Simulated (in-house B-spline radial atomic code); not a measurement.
**Binding energies in No⁸⁺**

NIST's tabulated ground configuration is [Rn] 5f8; each binding energy is the energy of the ion with one electron taken from that subshell, relaxed, less that of the parent. Computed with a radial B-spline atomic code at the basis-set limit: Dirac-Hartree-Fock, average of configuration, Fermi nucleus of rms radius 5.89892 fm. Energies include first-order Breit, QED and recoil terms.

```json
{"subshell": "1s", "X-ray name": "K", "binding energy (eV)": "149350", "-ε (eV)": "150528.2", "relaxation (eV)": "112.9"}
{"subshell": "2s", "X-ray name": "L1", "binding energy (eV)": "29383.5", "-ε (eV)": "29607.1", "relaxation (eV)": "66.2"}
{"subshell": "2p1/2", "X-ray name": "L2", "binding energy (eV)": "28408.2", "-ε (eV)": "28641.5", "relaxation (eV)": "73.0"}
{"subshell": "2p3/2", "X-ray name": "L3", "binding energy (eV)": "22003.1", "-ε (eV)": "22150.2", "relaxation (eV)": "64.3"}
{"subshell": "3s", "X-ray name": "M1", "binding energy (eV)": "7839.2", "-ε (eV)": "7910.5", "relaxation (eV)": "36.9"}
{"subshell": "3p3/2", "X-ray name": "M3", "binding energy (eV)": "5867", "-ε (eV)": "5918.1", "relaxation (eV)": "34.1"}
{"subshell": "3d3/2", "X-ray name": "M4", "binding energy (eV)": "5185.3", "-ε (eV)": "5235.9", "relaxation (eV)": "38.3"}
{"subshell": "3d5/2", "X-ray name": "M5", "binding energy (eV)": "4899.8", "-ε (eV)": "4945.2", "relaxation (eV)": "36.8"}
{"subshell": "4s", "X-ray name": "N1", "binding energy (eV)": "2257.2", "-ε (eV)": "2282.9", "relaxation (eV)": "16.8"}
{"subshell": "4p1/2", "X-ray name": "N2", "binding energy (eV)": "2049.1", "-ε (eV)": "2074.7", "relaxation (eV)": "17.1"}
{"subshell": "4p3/2", "X-ray name": "N3", "binding energy (eV)": "1627.2", "-ε (eV)": "1645.6", "relaxation (eV)": "14.7"}
{"subshell": "4d3/2", "X-ray name": "N4", "binding energy (eV)": "1302.2", "-ε (eV)": "1319.6", "relaxation (eV)": "15.2"}
{"subshell": "4d5/2", "X-ray name": "N5", "binding energy (eV)": "1228.2", "-ε (eV)": "1243.9", "relaxation (eV)": "14.6"}
{"subshell": "5s", "X-ray name": "O1", "binding energy (eV)": "644.4", "-ε (eV)": "652.8", "relaxation (eV)": "6.1"}
{"subshell": "5p1/2", "X-ray name": "O2", "binding energy (eV)": "555.2", "-ε (eV)": "563.1", "relaxation (eV)": "5.9"}
{"subshell": "5p3/2", "X-ray name": "O3", "binding energy (eV)": "444.3", "-ε (eV)": "449.7", "relaxation (eV)": "4.7"}
{"subshell": "5d3/2", "X-ray name": "O4", "binding energy (eV)": "310.5", "-ε (eV)": "314.9", "relaxation (eV)": "4.1"}
{"subshell": "5d5/2", "X-ray name": "O5", "binding energy (eV)": "293.6", "-ε (eV)": "297.5", "relaxation (eV)": "3.8"}
{"subshell": "6s", "X-ray name": "P1", "binding energy (eV)": "196.9", "-ε (eV)": "198.4", "relaxation (eV)": "1.0"}
{"subshell": "6p1/2", "X-ray name": "P2", "binding energy (eV)": "163.5", "-ε (eV)": "164.8", "relaxation (eV)": "0.9"}
{"subshell": "5f", "X-ray name": "-", "binding energy (eV)": "142.8", "-ε (eV)": "145.1", "relaxation (eV)": "2.5"}
{"subshell": "6p3/2", "X-ray name": "P3", "binding energy (eV)": "138.3", "-ε (eV)": "139.0", "relaxation (eV)": "0.6"}
```

Relaxation = -ε minus the binding energy without Breit, QED and recoil terms.

Emission lines follow as differences of binding energies, with λ = 12398.42 eV·Å / E:

```csv
line,holes,energy (eV),wavelength (Å)
K-L3,1s → 2p3/2,127346.5,0.09736
K-L2,1s → 2p1/2,120941.4,0.10252
K-M3,1s → 3p3/2,143482.6,0.086411
L3-M5,2p3/2 → 3d5/2,17103.3,0.72491
L2-M4,2p1/2 → 3d3/2,23222.9,0.53389
L1-M3,2s → 3p3/2,23516.5,0.52722
L3-M1,2p3/2 → 3s,14163.9,0.87535
L2-N4,2p1/2 → 4d3/2,27106.0,0.45741
```

Task: What screening constant σ does Moseley's law, E = (3/4)·13.6057 eV·(Z - σ)², need for K-L3?

Result: σ = -9.71.

Moseley's non-relativistic formula needs a falling, then negative, screening constant for heavy elements, because relativity binds the 1s electron more strongly than the formula allows.

Task: What does it cost to remove two 5p1/2 electrons?

Result: 1142.4 eV, which is 31.99 eV more than the two single binding energies together.

Task: What does it cost to remove both a 5d5/2 and a 6p3/2 electron?

Result: 450.62 eV, which is 18.78 eV more than the two single binding energies together.

Timing: 37 timed runs behind this needed 1.6 to 2.3 s of wall time each (median 1.7 s), on one thread (processor not recorded).
